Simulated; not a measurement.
Mc, 115 electrons, occupied as [Rn] 5f14 6d10 7s2 7p3 (a chosen configuration; the ground configuration is not known).

Method: scalar-relativistic Kohn-Sham, PBE, spin-polarised, spherical densities, finite nucleus; open shells are filled with parallel spins first (spin-orbit coupling, left out, can overturn this in heavy ions); Fermi nuclear charge, rms radius 6.1 fm (estimated from 0.836 A^(1/3) + 0.57 fm); computed with a radial shooting solver on a logarithmic mesh with Libxc functionals.

Energy parts (Ry):
| part | energy |
|---|---|
| total | -100853.1599 |
| kinetic | 136861.7734 |
| electron-nucleus | -271786.6978 |
| Hartree | 35509.0535 |
| exchange-correlation | -1437.2891 |

Orbitals (lengths in bohr, moments of r in powers of bohr):
\begin{tabular}{lrrrr}
orbital & occ. & eigenvalue (Ry) & <r> & <r^4> \\ \hline
1s up & 1 & -15203.43 & 0.009300 & 5.218e-08 \\
1s down & 1 & -15203.43 & 0.009300 & 5.218e-08 \\
2s up & 1 & -3137.966 & 0.03910 & 6.221e-06 \\
2s down & 1 & -3137.966 & 0.03910 & 6.221e-06 \\
2p up & 3 & -2309.252 & 0.04012 & 8.049e-06 \\
2p down & 3 & -2309.251 & 0.04012 & 8.049e-06 \\
3s up & 1 & -846.9626 & 0.1025 & 0.0002233 \\
3s down & 1 & -846.9617 & 0.1025 & 0.0002233 \\
3p up & 3 & -626.7733 & 0.1131 & 0.0003484 \\
3p down & 3 & -626.7724 & 0.1131 & 0.0003484 \\
3d up & 5 & -500.6378 & 0.1048 & 0.0002846 \\
3d down & 5 & -500.6371 & 0.1048 & 0.0002846 \\
4s up & 1 & -245.5765 & 0.2186 & 0.004149 \\
4s down & 1 & -245.5754 & 0.2186 & 0.004149 \\
4p up & 3 & -174.4330 & 0.2478 & 0.007015 \\
4p down & 3 & -174.4318 & 0.2478 & 0.007015 \\
4d up & 5 & -126.5088 & 0.2562 & 0.008562 \\
4d down & 5 & -126.5076 & 0.2562 & 0.008562 \\
4f up & 7 & -83.04499 & 0.2425 & 0.007643 \\
4f down & 7 & -83.04382 & 0.2425 & 0.007643 \\
5s up & 1 & -65.70174 & 0.4293 & 0.05871 \\
5s down & 1 & -65.69953 & 0.4293 & 0.05871 \\
5p up & 3 & -41.86542 & 0.5004 & 0.1105 \\
5p down & 3 & -41.86343 & 0.5004 & 0.1104 \\
5d up & 5 & -24.22423 & 0.5623 & 0.1858 \\
5d down & 5 & -24.22166 & 0.5622 & 0.1858 \\
5f up & 7 & -8.21290 & 0.6557 & 0.4014 \\
5f down & 7 & -8.20929 & 0.6557 & 0.4012 \\
6s up & 1 & -12.95309 & 0.8616 & 0.9481 \\
6s down & 1 & -12.94716 & 0.8616 & 0.9482 \\
6p up & 3 & -6.29700 & 1.077 & 2.410 \\
6p down & 3 & -6.29205 & 1.077 & 2.395 \\
6d up & 5 & -1.59254 & 1.478 & 10.22 \\
6d down & 5 & -1.56708 & 1.461 & 9.543 \\
7s up & 1 & -1.37867 & 2.071 & 34.87 \\
7s down & 1 & -1.29768 & 2.038 & 32.69 \\
7p up & 3 & -0.35209 & 3.237 & 241.6 \\
7p down & 0 & -0.22626 & 3.248 & 257.0 \\
\end{tabular}

The highest occupied level is 7p up at -4.790 eV. The density falls to 0.001 e/bohr^3 at r = 4.88 bohr. Spin moment in Bohr magnetons: 3.

Time and hardware: the calculation behind this took 0.38 s (wall time) on one thread (processor not recorded).
